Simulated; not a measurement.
Results at the PBE0-D4/def2-TZVP geometry: HOMO energy (PBE0/def2-TZVPP) -7.34 eV; zero-point energy (PBE0-D4/def2-TZVP) 144.7 kJ/mol; HOMO–LUMO gap (B3LYP/def2-TZVPP) 6.50 eV.

Each molecule was computed in one conformer, which needn't be the lowest.

**Question.** Which molecule gave them?
A. `ClC1(Cl)BC1`
B. `N#CB(N)O`
C. `N=C1OB1N`
D. `C#CO[SiH3]`

**Answer.** C. The others give `C#CO[SiH3]`: -7.30, 126.6, 6.47; `N#CB(N)O`: -8.59, 144.8, 7.35; `ClC1(Cl)BC1`: -7.39, 119.2, 4.65.

B3LYP here is the variant with VWN-RPA as its local correlation; programs differ in this.

Wall times of runs on species here: PBE0-D4/def2-TZVP vibrational analysis (4 runs), 81 s to 3.4 min each. They ran on 2 threads of Arm Neoverse V1 or Arm Neoverse V2. Shared hosts; development build.
